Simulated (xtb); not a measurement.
xtb input (GFN-FF):

```bash
xtb mol.xyz --gfnff --opt tight --chrg 0 --uhf 1
```
mol.xyz:
```
4

Si     0.84824678    -0.59641019     0.04507869
Cl    -0.79182118     0.65985134    -0.04806900
H      0.77772322    -1.36293283     1.31430731
H      0.80778190    -1.50479739    -1.12823590
```

Output:

```
-----------------------------------------------------------
     |                   =====================                   |
     |                           x T B                           |
     |                   =====================                   |
     |                         S. Grimme                         |
     |          Mulliken Center for Theoretical Chemistry        |
     |                    University of Bonn                     |
      -----------------------------------------------------------

   xtb is free software: you can redistribute it and/or modify it under
   the terms of the GNU Lesser General Public License as published by
   the Free Software Foundation, either version 3 of the License, or
   (at your option) any later version.

   xtb is distributed in the hope that it will be useful,
   but WITHOUT ANY WARRANTY; without even the implied warranty of
   MERCHANTABILITY or FITNESS FOR A PARTICULAR PURPOSE.  See the
   GNU Lesser General Public License for more details.

   Cite this work as:
   * C. Bannwarth, E. Caldeweyher, S. Ehlert, A. Hansen, P. Pracht,
     J. Seibert, S. Spicher, S. Grimme, WIREs Comput. Mol. Sci., 2020, 11,
     e01493. DOI: 10.1002/wcms.1493

   for GFN2-xTB:
   * C. Bannwarth, S. Ehlert and S. Grimme., J. Chem. Theory Comput., 2019,
     15, 1652-1671. DOI: 10.1021/acs.jctc.8b01176
   for GFN1-xTB:
   * S. Grimme, C. Bannwarth, P. Shushkov, J. Chem. Theory Comput., 2017,
     13, 1989-2009. DOI: 10.1021/acs.jctc.7b00118
   for GFN0-xTB:
   * P. Pracht, E. Caldeweyher, S. Ehlert, S. Grimme, ChemRxiv, 2019, preprint.
     DOI: 10.26434/chemrxiv.8326202.v1
   for GFN-FF:
   * S. Spicher and S. Grimme, Angew. Chem. Int. Ed., 2020, 59, 15665-15673.
     DOI: 10.1002/anie.202004239

   for ALPB and GBSA implicit solvation:
   * S. Ehlert, M. Stahn, S. Spicher, S. Grimme, J. Chem. Theory Comput.,
     2021, 17, 4250-4261. DOI: 10.1021/acs.jctc.1c00471

   for ddCOSMO and CPCM-X implicit solvation:
   * M. Stahn, S. Ehlert, S. Grimme, J. Phys. Chem. A,
     2023, XX, XXXX-XXXX. DOI: 10.1021/acs.jpca.3c04382

   for DFT-D4:
   * E. Caldeweyher, C. Bannwarth and S. Grimme, J. Chem. Phys., 2017,
     147, 034112. DOI: 10.1063/1.4993215
   * E. Caldeweyher, S. Ehlert, A. Hansen, H. Neugebauer, S. Spicher,
     C. Bannwarth and S. Grimme, J. Chem. Phys., 2019, 150, 154122.
     DOI: 10.1063/1.5090222
   * E. Caldeweyher, J.-M. Mewes, S. Ehlert and S. Grimme, Phys. Chem. Chem. Phys.
     2020, 22, 8499-8512. DOI: 10.1039/D0CP00502A

   for sTDA-xTB:
   * S. Grimme and C. Bannwarth, J. Chem. Phys., 2016, 145, 054103.
     DOI: 10.1063/1.4959605

   in the mass-spec context:
   * V. Asgeirsson, C. Bauer and S. Grimme, Chem. Sci., 2017, 8, 4879.
[...]
   maximum displ.:     0.0004017 α      in ANC's #3, #2, #5, ...

   *** GEOMETRY OPTIMIZATION CONVERGED AFTER 8 ITERATIONS ***

------------------------------------------------------------------------
 total energy gain   :        -0.0257839 Eh      -16.1796 kcal/mol
 total RMSD          :         0.6315755 a0        0.3342 Å
 total power (kW/mol):        -8.4619518 (step)********** (real)
------------------------------------------------------------------------

 ANCopt (total)                0 d,  0 h,  0 min,  0.002 sec
 optimizer setup                ...        0 min,  0.000 sec (  7.450%)
 model hessian                  ...        0 min,  0.000 sec ( 10.628%)
 ANC generation                 ...        0 min,  0.000 sec ( 11.124%)
 coordinate transformation      ...        0 min,  0.000 sec (  2.188%)
 single point calculation       ...        0 min,  0.000 sec ( 17.571%)
 optimization log               ...        0 min,  0.000 sec ( 16.377%)
 hessian update                 ...        0 min,  0.000 sec (  1.208%)
 rational function              ...        0 min,  0.000 sec ( 15.663%)

================
 final structure:
================
4
 xtb: 6.7.1 (edcfbbe)
Si           1.16578115903833       -0.44344809958236        0.04010222220340
Cl          -0.72132054722415        0.40177223973335       -0.03221199254187
H            0.58728577213671       -1.32727071714106        1.01795462700695
H            0.61018433604912       -1.43534249300992       -0.84276375666849

 Bond Distances (Angstroems)
 ---------------------------
Si1-Cl2=2.0690       Si1-H3=1.4394        Si1-H4=1.4394        Cl2-Si1=2.0690       H3-Si1=1.4394        H4-Si1=1.4394
 Si H  Rav=1.4394 sigma=0.0000  Rmin=1.4394  Rmax=1.4394     2
 Cl Si Rav=2.0690 sigma=0.0000  Rmin=2.0690  Rmax=2.0690     1

 selected bond angles (degree)
 --------------------
H3-Si1-Cl2= 84.72              H4-Si1-Cl2= 84.72              H4-Si1-H3= 80.70

 selected dihedral angles (degree)
 ---------------------------------

           -------------------------------------------------
          |                Final Singlepoint                |
           -------------------------------------------------
         :::::::::::::::::::::::::::::::::::::::::::::::::::::
         ::                     SUMMARY                     ::
         :::::::::::::::::::::::::::::::::::::::::::::::::::::
         :: total energy              -0.276645997402 Eh    ::
         :: gradient norm              0.000051721234 Eh/a0 ::
         ::.................................................::
         :: bond energy               -0.282584222304 Eh    ::
         :: angle energy               0.000041668507 Eh    ::
         :: torsion energy             0.000000000000 Eh    ::
         :: repulsion energy           0.014452173438 Eh    ::
         :: electrostat energy        -0.007262494939 Eh    ::
         :: dispersion energy         -0.001293122105 Eh    ::
         :: HB energy                  0.000000000000 Eh    ::
         :: XB energy                  0.000000000000 Eh    ::
         :: bonded atm energy          0.000000000000 Eh    ::
         :: external energy            0.000000000000 Eh    ::
         :: add. restraining           0.000000000000 Eh    ::
         :: total charge               0.000000000000 e     ::
         :::::::::::::::::::::::::::::::::::::::::::::::::::::

           -------------------------------------------------
          |                Property Printout                |
           -------------------------------------------------

molecular dipole:
                 x           y           z       tot (Debye)
 q only:        0.589      -0.390       0.030       1.797
           -------------------------------------------------
          |                Geometry Summary                 |
           -------------------------------------------------

      molecular mass/u    :       65.5543178
   center of mass at/Å    :        0.1277657      -0.0151783       0.0024539
  moments of inertia/u·Å² :        0.3997335E+01   0.7094705E+02   0.7144231E+02
rotational constants/cm⁻¹ :        0.4217218E+01   0.2376087E+00   0.2359615E+00

 * 3 selected distances

     #   Z          #   Z                                           value/Å
     1  14 Si       2  17 Cl                                      2.0690047 (max)
     1  14 Si       3   1 H                                       1.4394426
     1  14 Si       4   1 H                                       1.4394426 (min)

 * 2 distinct bonds (by element types)

   Z      Z             #   av. dist./Å        max./Å        min./Å
   1 H   14 Si          2     1.4394426     1.4394426     1.4394426
  14 Si  17 Cl          1     2.0690047     2.0690047     2.0690047

optimized geometry written to: xtbopt.xyz

           -------------------------------------------------
          | TOTAL ENERGY               -0.276645997402 Eh   |
          | GRADIENT NORM               0.000051721234 Eh/α |
           -------------------------------------------------
########################################################################
[WARNING] Runtime exception occurred
-1- gfnff_setup: Could not read topology file.
########################################################################

------------------------------------------------------------------------
------------------------------------------------------------------------
 total:
Note: The following floating-point exceptions are signalling: IEEE_UNDERFLOW_FLAG IEEE_DENORMAL
normal termination of xtb
 SCF:
 ANC optimizer:
```
